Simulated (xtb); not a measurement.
C$_{2}$H$_{4}$N (SMILES C1C[N-]1), charge -1, singlet, at a GFN2-xTB geometry.

The xtb input:
```
$ xtb mol.xyz --gfn 1 --chrg -1 --grad --json

# file mol.xyz
7

C      0.00053708    -0.29763305     0.73739135
N      0.02207973     0.89812000    -0.00210434
C     -0.01524667    -0.30069722    -0.73598944
H     -0.91663414    -0.64909318     1.27941084
H     -0.94380325    -0.65436763    -1.25676992
H      0.91065294    -0.69406156     1.25992935
H      0.88348383    -0.69933602    -1.27625141
```

**Question.** Estimate the HOMO-LUMO gap that xtb with GFN1-xTB returns for this input.

**Answer.** 4.53 eV

**Question.** Estimate the partial charges in atom order that GFN1-xTB returns for this input.

**Answer.** C1 0.08, N2 -0.77, C3 0.08, H4 -0.10, H5 -0.10, H6 -0.10, H7 -0.10

**Question.** What total energy does GFN1-xTB give?

**Answer.** -9.6760 Eh
